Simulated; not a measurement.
Consider the formal loss of a carbene: `C[O][Mo](=[S])(=[S])[Cl]` → `[CH2]` (triplet) + `[OH][Mo](=[S])(=[S])[Cl]`.

Program: an electronic-structure code. Geometries: PBE0-D4/def2-TZVP. ΔE: electronic, gas phase. CBS: MP2 limit from def2 TZ/QZ plus the TZ coupled-cluster correction, frozen cores. This one scheme is used for every species. Functionals use def2-TZVPP. Triplets are unrestricted, without spin–orbit coupling. Elements past krypton have def2 core potentials. For Mo outer-core shells are correlated without core-valence functions, which leaves a few kJ/mol of doubt a bond. Each species was taken in one conformer, which may not be the lowest.

```
                   species  LC-ωPBE energy (Eh)
`C[O][Mo](=[S])(=[S])[Cl]`          -1439.74132
         `[CH2]` (triplet)            -39.14261
`[OH][Mo](=[S])(=[S])[Cl]`          -1400.45233
```

**Question.** Work out ΔE.

**Answer.** ΔE = (-39.14261) + (-1400.45233) − (-1439.74132) = 0.14638 Eh = +3.98 eV. CCSD(T)/CBS gives +4.13 eV.

Largest T1 diagnostic among the species: 0.024, so the coupled-cluster value is less sure than usual.

From BLYP to BHLYP (50 % exact exchange), in def2-TZVPP and without D4, ΔE moves by −0.09 eV. Leaving LDA and LC-ωPBE aside and taking each functional with its dispersion term where it has one, the values, not all of them listed here, spread over 0.41 eV, from r2SCAN0-D4 to ωB97X-V. LDA lies +0.74 eV from PBE without D4. In def2-TZVPP, CCSD(T) changes the Hartree–Fock value by +1.36 eV (the triples alone add +0.13 eV) and MP2 changes it by +1.49 eV.

Wall-clock times of runs on species here (3 to 9 atoms): LC-wPBE/def2-TZVPP single point (2 runs), 0.55 to 2 s each; r2SCAN0-D4/def2-TZVPP single point (3 runs), 0.81 to 6.5 s each; PBE0-D4/def2-TZVP relaxation (3 runs), 2.4 to 91 s each; CCSD(T)/def2-TZVPP single point (3 runs), 1 s to 3.4 min each. They ran on 2 to 4 threads of various AMD EPYC and Arm Neoverse processors. The hosts were shared, and the program was a development build.
